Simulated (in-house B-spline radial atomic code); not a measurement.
Radial electron density of Pa²⁺, [Ne] 3s2 (3p1/2)1 (3p3/2)4 3d10 4s2 4p6 4d10 4f14 5s2 5p6 (5d3/2)4 (5d5/2)5 5f2 6s2 6p6 6d1 7s2. All numbers are computed (Dirac-Kohn-Sham relativistic LDA, spherical fractional occupations; Fermi nucleus of rms radius 5.69952 fm) with an all-electron radial atomic-structure program (B-spline basis), not measured.

Columns: r (bohr), 4πr²n(r) (electrons per bohr), bar.

```
0.000349    4.798 #
0.000439    6.733 ##
0.000554    9.421 ##
0.000698    13.05 ###
0.000879    17.91 #####
 0.00111    24.42 ######
  0.0014    32.86 ########
 0.00176    43.41 ###########
 0.00221    56.29 ##############
 0.00279    71.85 ##################
 0.00351    88.92 ######################
 0.00443    106.7 ###########################
 0.00558    122.6 ###############################
 0.00703    134.2 ##################################
 0.00885    138.7 ###################################
  0.0112    135.3 ##################################
  0.0141      127 ################################
  0.0177    120.7 ##############################
  0.0223    124.9 ###############################
  0.0281    142.8 ####################################
  0.0354    165.4 ##########################################
  0.0446    174.5 ############################################
  0.0562    161.1 #########################################
  0.0708    142.7 ####################################
  0.0892    146.2 #####################################
   0.112    162.3 #########################################
   0.142    150.2 ######################################
   0.178    114.3 #############################
   0.225    106.1 ###########################
   0.283      123 ###############################
   0.357    106.4 ###########################
   0.449    64.29 ################
   0.566     42.3 ###########
   0.713    36.04 #########
   0.899    25.35 ######
    1.13    15.73 ####
    1.43    10.85 ###
     1.8     6.99 ##
    2.26    3.714 #
    2.85    1.923 
    3.59    0.978 
    4.53   0.3437 
     5.7  0.06551 
    7.19 0.005494 
    9.05 0.0001812 
    11.4 1.853e-06
```

On this grid the curve has 4 maxima, near 0.00885, 0.0446, 0.112, 0.283 bohr.

The 5d5/2 radial function P(r) = rR(r), positive near the nucleus, with its small component Q(r) (sign convention: Q ≈ (P' + κP/r)/2c):

```tsv
r (bohr)	P	Q
0.00558	0.001874	-0.0002072
0.00885	0.00656	-0.0007216
0.0141	0.02196	-0.002403
0.0223	0.06598	-0.007194
0.0354	0.1735	-0.01895
0.0562	0.361	-0.04032
0.0892	0.4902	-0.06083
0.142	0.1765	-0.04801
0.225	-0.5475	0.006143
0.357	-0.4712	0.03307
0.566	0.7563	0.00196
0.899	1.2	-0.01779
1.43	0.494	-0.00777
2.26	0.06181	-0.0009031
3.59	0.001543	-2.068e-05
```

Run time: the calculation behind this took 1.8 s on one thread (processor not recorded).
